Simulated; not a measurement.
Input:

Input:
```yaml
crystal:
  periodic: [false, false, false]
  atoms:
    - {symbol: C, position_ang: [-2.49437676, -0.24390811, 0.17900129]}
    - {symbol: O, position_ang: [-1.16905712, -0.76383967, 0.15498647]}
    - {symbol: C, position_ang: [-0.22142770, 0.12463961, 0.55857328]}
    - {symbol: C, position_ang: [0.93862166, 0.22933050, -0.07012125]}
    - {symbol: F, position_ang: [1.28787435, -0.44275223, -1.15160561]}
    - {symbol: F, position_ang: [1.92733822, 1.00945967, 0.34749732]}
    - {symbol: H, position_ang: [-3.15491799, -1.06498085, -0.08923785]}
    - {symbol: H, position_ang: [-2.60817349, 0.57156422, -0.54088329]}
    - {symbol: H, position_ang: [-2.75300853, 0.11898042, 1.17951913]}
    - {symbol: H, position_ang: [-0.40525946, 0.72441451, 1.44296500]}
basis:
  gaussian:
    orbitals: cc-pVTZ-DK
magnetization: {spin_polarized: false}
correlation: {method: ccsd_t, electrons: outside_noble_gas}
```

### Question
What final total energy does it print?

### Answer
-391.31660 Eh (X2C-CCSD(T)/cc-pVTZ-DK). The basis has 236 functions. The run takes very roughly 8 core-minutes.
